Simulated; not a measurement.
Reactions of CH5AlOS, SMILES `[AlH2][O]CS`.

Calculated with an electronic-structure code (gas phase, PBE0-D4/def2-TZVP geometries, no zero-point term in ΔE). CBS: MP2 limit from def2 TZ/QZ plus the TZ coupled-cluster correction, frozen cores. This one scheme is used for every species. Double bonds are as drawn, so ΔE can hold a change between cis and trans. DFT in def2-TZVPP. For Ge outer-core shells are correlated without core-valence functions, which leaves a few kJ/mol of doubt a bond. Scalar relativity is left out up to krypton. Each species was taken in one conformer, which may not be the lowest. Close contacts that the SMILES don't draw, and that count in the energies: S···Al 2.54 Å in `[AlH2][O]CS`; Cl···Al 2.53 Å in `[AlH2][CH2]C(Cl)Cl`.

```json
{"reaction": "`[AlH2][O]CS` + `N=C=O` → `O=C=[N][AlH2]` + `OCS`", "r2SCAN-D4 (kJ/mol)": "28", "CCSD(T)/CBS(def2) (kJ/mol)": "15"}
{"reaction": "`[AlH2][O]CS` + `CC(N)=S` → `CC(=S)[NH][AlH2]` + `OCS`", "r2SCAN-D4 (kJ/mol)": "87", "CCSD(T)/CBS(def2) (kJ/mol)": "72"}
{"reaction": "`[AlH2][O]CS` + `[BH2][GeH2][CH3]` → `[CH3][GeH2][BH][AlH2]` + `OCS`", "r2SCAN-D4 (kJ/mol)": "187", "CCSD(T)/CBS(def2) (kJ/mol)": "179"}
{"reaction": "`[AlH2][O]CS` + `CNC(C)C` → `CC(C)[NH][AlH2]` + `COCS`", "r2SCAN-D4 (kJ/mol)": "67", "CCSD(T)/CBS(def2) (kJ/mol)": "62"}
{"reaction": "`[AlH2][O]CS` + `BS` → `B[S][AlH2]` + `OCS`", "r2SCAN-D4 (kJ/mol)": "74", "CCSD(T)/CBS(def2) (kJ/mol)": "60"}
{"reaction": "`[AlH2][O]CS` + `O[SiH2]S[SiH2]F` → `F[SiH2][S][AlH2]` + `O[SiH2]OCS`", "r2SCAN-D4 (kJ/mol)": "-4", "CCSD(T)/CBS(def2) (kJ/mol)": "-14"}
{"reaction": "`[AlH2][O]CS` + `[SiH3]CC(Cl)Cl` → `[AlH2][CH2]C(Cl)Cl` + `[SiH3]OCS`", "r2SCAN-D4 (kJ/mol)": "58", "CCSD(T)/CBS(def2) (kJ/mol)": "56"}
{"reaction": "`[AlH2][O]CS` + `F[SiH]1CN1` → `F[SiH]1CN1CS` + `[OH][AlH2]`", "r2SCAN-D4 (kJ/mol)": "-10", "CCSD(T)/CBS(def2) (kJ/mol)": "-21"}
{"reaction": "`[AlH2][O]CS` + `[SiH3]/N=C\\S` → `[AlH2]/[N]=C\\S` + `[SiH3]OCS`", "r2SCAN-D4 (kJ/mol)": "32", "CCSD(T)/CBS(def2) (kJ/mol)": "23"}
{"reaction": "`[AlH2][O]CS` + `N=C(N)O` → `N=C(O)[NH][AlH2]` + `OCS`", "r2SCAN-D4 (kJ/mol)": "68", "CCSD(T)/CBS(def2) (kJ/mol)": "54"}
```

Largest T1 diagnostic: 0.018, for `N=C=O`.

Wall-clock times of runs on species here (4 to 16 atoms): PBE0-D4/def2-TZVPP single point (26 runs), 0.55 to 4.5 s each on 2 to 4 threads, plus one NVIDIA H100 GPU for one of the runs; r2SCAN-D4/def2-TZVPP single point (26 runs), 1.2 to 7.5 s each on 2 to 4 threads, plus one NVIDIA H100 GPU for one of the runs; CCSD(T)/def2-TZVPP single point (26 runs), 1.5 s to 17 min each on 2 to 4 threads, plus one NVIDIA H100 GPU for 3 of the runs; PBE0-D4/def2-TZVP vibrational analysis (18 runs), 8 s to 4.3 min each on 2 to 4 threads. They ran on various AMD EPYC, Arm Neoverse and Intel Xeon processors (where recorded). Some hosts and some GPUs were shared, so the times are rough. The program was a development build.
